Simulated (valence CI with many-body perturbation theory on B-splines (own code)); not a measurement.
# Hyperfine factors and g values of Mt CII

Calculated by configuration interaction combined with many-body perturbation theory (CI+MBPT): six valence electrons over a frozen Dirac-Fock core [He], radial functions for each j: 9 s, 9 p, 8 d, 6 f, 3 g, 1 h, with the one-electron correlation potential Σ1, the two-electron term Σ2, the three-electron term Σ3, Breit, model QED; selected CI, second order for the rest, scaled by the run's own slope (own B-spline code, finite nucleus).

No measured spectrum was set against this ion. As an estimate, large intervals hold to a few tenths of a per cent, small ones and those within an open d or f shell to about a per cent. Among the levels kept, up to 4300 cm⁻¹ of a level comes from second order outside the variational space, and about a tenth of that is noise between levels of different J, which matters for small intervals.

A/g_I is the dipole constant over the nuclear g factor μ/I (μ in nuclear magnetons, uniformly magnetised nucleus), B/Q the quadrupole constant per barn. Both hold the static response of the core; the bare values leave it out. Large factors of s and p1/2 electrons are usually good to 5 to 10 %; those of open d and f shells near neutrality can be off by tens of per cent, and small factors of p3/2, d and f electrons come from cancelling terms and can be off by a factor of two or in sign, in half-filled shells by more. B is blank for J = 1/2, where it vanishes, and for nearly pure S terms. Energies count from the lowest level. Levels with J = 0 are left out.

Levels are named by their leading jj configuration (3d3/2^4 stands for four electrons in 3d with j = 3/2), which in mixed levels can hold well under half, so a name can repeat and another be missing. Letters in brackets count levels of one name in rising energy.

| Level | E (Ry) | g | A/g_I (MHz) | A/g_I bare | B/Q (MHz/b) | B/Q bare |
| --- | --- | --- | --- | --- | --- | --- |
| (2s^2 2p1/2^2 2p3/2^2) J=2 | 0.0 | 1.255 | 3000000 | 3060000 | 129000 | 129000 |
| (2s^2 2p1/2 2p3/2^3) J=1 | 700.7 | 1.433 | -1.72e+07 | -1.71e+07 | -3290000 | -3290000 |
| (2s^2 2p1/2 2p3/2^3) J=2 | 701.5 | 1.072 | 2.32e+07 | 2.32e+07 | -6700000 | -6710000 |
| (2s 2p1/2^2 2p3/2^3) J=2 | 754.5 | 1.410 | 5.44e+07 | 5.39e+07 | -6530000 | -6540000 |
| (2s 2p1/2^2 2p3/2^3) J=1 | 766.0 | 1.101 | -4.85e+07 | -4.79e+07 | -3060000 | -3060000 |
| (2s^2 2p1/2^2 2p3/2 3s) J=2 | 1321.0 | 1.430 | 1.72e+07 | 1.71e+07 | 6530000 | 6540000 |
| (2s^2 2p1/2^2 2p3/2 3s) J=1 | 1322.2 | 1.081 | -1.11e+07 | -1.09e+07 | 3290000 | 3290000 |
| (2s^2 2p1/2^2 2p3/2 3p1/2) J=2 | 1337.4 | 1.096 | 8640000 | 8670000 | 6480000 | 6490000 |
| (2s^2 2p1/2^2 2p3/2 3p1/2) J=1 | 1337.5 | 1.415 | -2610000 | -2530000 | 3250000 | 3260000 |
| (2s 2p1/2 2p3/2^4) J=1 | 1461.9 | 1.201 | 1.47e+08 | 1.46e+08 | -213000 | -213000 |
| (2s^2 2p1/2^2 2p3/2 3p3/2) J=3 | 1540.1 | 1.278 | 1980000 | 2020000 | 8690000 | 8700000 |
| (2s^2 2p1/2^2 2p3/2 3p3/2) J=1 | 1540.3 | 1.280 | 1980000 | 2020000 | -3470000 | -3470000 |
| (2s^2 2p1/2^2 2p3/2 3p3/2) J=2 | 1544.0 | 1.276 | 1990000 | 2020000 | 59500 | 59500 |
| (2s^2 2p1/2^2 2p3/2 3d3/2) J=2 | 1554.5 | 1.004 | 1780000 | 1800000 | 2550 | 2570 |
| (2s^2 2p1/2^2 2p3/2 3d3/2) J=3 | 1555.2 | 1.015 | 1770000 | 1800000 | 6910000 | 6920000 |
| (2s^2 2p1/2^2 2p3/2 3d3/2) J=1 | 1556.0 | 1.016 | 1770000 | 1800000 | -2770000 | -2770000 |
| (2s^2 2p1/2^2 2p3/2 3d5/2) J=4 | 1594.9 | 1.201 | 1240000 | 1260000 | 6900000 | 6910000 |
| (2s^2 2p1/2^2 2p3/2 3d5/2) J=2 | 1596.4 | 1.181 | 407000 | 411000 | -4560000 | -4560000 |
| (2s^2 2p1/2^2 2p3/2 3d5/2) J=3 | 1597.9 | 1.189 | 1010000 | 1020000 | -1380000 | -1380000 |
| (2s^2 2p1/2^2 2p3/2 3d5/2) J=1 | 1599.8 | 1.098 | -1980000 | -2020000 | 756000 | 757000 |
| (2s^2 2p1/2^2 2p3/2 4s) J=2 | 1996.6 | 1.436 | 8250000 | 8250000 | 6550000 | 6550000 |
| (2s^2 2p1/2^2 2p3/2 4s) J=1 | 1996.9 | 1.076 | -2200000 | -2090000 | 3280000 | 3280000 |
| (2s^2 2p1/2^2 2p3/2 4p1/2) J=1 | 2002.8 | 1.408 | 1170000 | 1240000 | 3270000 | 3270000 |
| (2s^2 2p1/2^2 2p3/2 4p1/2) J=2 | 2003.0 | 1.102 | 4880000 | 4920000 | 6530000 | 6540000 |
| (2s^2 2p1/2 2p3/2^2 3s) J=2 [a] | 2021.5 | 1.540 | 3360000 | 3330000 | 191000 | 191000 |
| (2s^2 2p1/2 2p3/2^2 3s) J=3 | 2022.5 | 1.249 | 2.60e+07 | 2.60e+07 | -14800 | -14900 |
| (2s^2 2p1/2 2p3/2^2 3s) J=1 [a] | 2023.0 | 1.257 | -3.14e+07 | -3.12e+07 | 44200 | 44300 |
| (2s^2 2p1/2 2p3/2^2 3s) J=2 [b] | 2023.9 | 0.964 | 1.42e+07 | 1.43e+07 | -50400 | -50400 |
| (2s^2 2p1/2 2p3/2^2 3s) J=1 [b] | 2031.1 | 1.243 | 7.20e+07 | 7.18e+07 | -22500 | -22500 |
| (2s^2 2p1/2 2p3/2^2 3p1/2) J=1 [a] | 2036.9 | 1.593 | -2.29e+07 | -2.28e+07 | 73600 | 73700 |
| (2s^2 2p1/2 2p3/2^2 3p1/2) J=2 [a] | 2037.2 | 1.143 | 9970000 | 10000000 | 6480 | 6490 |
| (2s^2 2p1/2 2p3/2^2 3p1/2) J=3 | 2037.6 | 1.027 | 2.03e+07 | 2.03e+07 | -46100 | -46100 |
| (2s^2 2p1/2 2p3/2^2 3p1/2) J=2 [b] | 2045.5 | 1.251 | 4840000 | 4890000 | 119000 | 119000 |

Time and hardware: the calculation behind this took 5 min (wall time) on one thread of Intel Xeon at 2.3 GHz. The host was shared, so the time is rough.
